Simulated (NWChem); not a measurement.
```csv
,SMILES,formula,geometry optimised at
A,O=C(O)[SiH](F)F,CH2F2O2Si,B3LYP/6-31G* (spherical d)
B,FC(F)C[SiH3],C2H6F2Si,PBE0/def2-SVP
C,ClC(C#C)=C=C,C5H3Cl,PBE-D3(BJ)/def2-SVP
D,N[SiH](N)O[SiH3],Si2N2H8O,B3LYP/6-31G* (spherical d)
```

### Question
Rank by solvation free energy in water, lowest first, as NWChem gives it at M06-2X/6-31G* with SMD on gas-phase geometries. Flexible species stand in one conformer each, which need not be the lowest.

### Answer
A (-4.5 kcal/mol), D (-2.8 kcal/mol), C (-0.5 kcal/mol), B (0.3 kcal/mol)
